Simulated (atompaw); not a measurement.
# Logarithmic derivatives: Cd (Z = 48), PAW (atompaw)

- Element: Cd (Z = 48)
- Generator: atompaw 4.2.0.5
- Type: PAW
- Functional: PBE
- Relativity: scalar-relativistic
- Frozen core: [Ar] 3d10 4s2
- Valence charge: 18
- Reference configuration: 4p6 4d10 5s1 5p0 (charge +1)
- Partial waves: 5s (bound): rc 2.20 bohr; 5s channel at 0.7 Ry: rc 2.20 bohr; 4p (bound): rc 1.35 bohr; 5p (bound, empty): rc 1.50 bohr; 4d (bound): rc 2.20 bohr; 4d channel at 0.55 Ry: rc 1.95 bohr
- Local potential: bessel scheme, radius 1.85 bohr
- Core correction: smooth core density matched at 1.85 bohr
- Augmentation charge: sinc compensation charge, radius 0.92 bohr; PAW radius 2.20 bohr; waves and projectors: custom rrkj vanderbiltortho

The phase is arctan(r·u′/u) with u = r·R(r), unwrapped; energies in Ry, scanned from -8 to 5 Ry. A pole is an energy at which the radial function vanishes at the test radius. The pseudo phase is shifted by a multiple of π to meet the all-electron one at the reference energy, and phase errors are pseudo minus all-electron; the curves can meet again beyond the range given. Levels narrower than the energy grid can be missing from the lists of poles.

For each channel, where are the poles, and over which energies does the pseudopotential scatter like the atom?

```
channel  radius (bohr)  reference energy (Ry)  poles, all-electron  poles, pseudo  unbroken range about the reference energy with phases within 0.05 rad  phase error 1 Ry above the reference energy (rad)
      s           2.21                  -0.96                 2.65           2.63                                                              below 4.4                                             -0.000
      p           2.21                  -0.54          -5.50, 4.28    -5.50, 4.33                                                        the whole range                                             +0.001
      d           2.21                  -1.51                -1.12          -1.12                                                              below 2.3                                             +0.000
```

Phases in the d channel:

```tsv
E (Ry)	all-electron	pseudo
-8.00	1.404	1.405
-7.76	1.401	1.402
-7.52	1.398	1.399
-7.28	1.395	1.396
-7.04	1.391	1.393
-6.80	1.388	1.389
-6.56	1.384	1.385
-6.32	1.380	1.381
-6.08	1.375	1.377
-5.84	1.371	1.372
-5.60	1.365	1.367
-5.36	1.360	1.361
-5.12	1.354	1.355
-4.88	1.347	1.348
-4.64	1.339	1.341
-4.40	1.331	1.332
-4.16	1.321	1.323
-3.92	1.310	1.312
-3.68	1.297	1.298
-3.44	1.281	1.282
-3.20	1.261	1.263
-2.96	1.235	1.237
-2.72	1.199	1.201
-2.48	1.145	1.147
-2.24	1.050	1.052
-2.00	0.833	0.835
-1.76	0.073	0.075
-1.52	-1.111	-1.111
-1.28	-1.472	-1.472
-1.04	-1.607	-1.607
-0.80	-1.682	-1.681
-0.56	-1.733	-1.733
-0.32	-1.774	-1.774
-0.08	-1.811	-1.811
0.16	-1.847	-1.847
0.40	-1.885	-1.885
0.64	-1.928	-1.928
0.88	-1.977	-1.977
1.12	-2.037	-2.037
1.36	-2.114	-2.112
1.60	-2.216	-2.211
1.84	-2.358	-2.347
2.08	-2.561	-2.537
2.32	-2.847	-2.801
2.56	-3.208	-3.135
2.80	-3.571	-3.485
3.04	-3.862	-3.778
3.28	-4.068	-3.994
3.52	-4.211	-4.146
3.76	-4.313	-4.255
4.00	-4.388	-4.336
4.24	-4.446	-4.397
4.48	-4.491	-4.445
4.72	-4.528	-4.484
4.96	-4.559	-4.516
```

Cost: the atompaw run behind this took 2.2 s of wall time on one thread (processor not recorded).
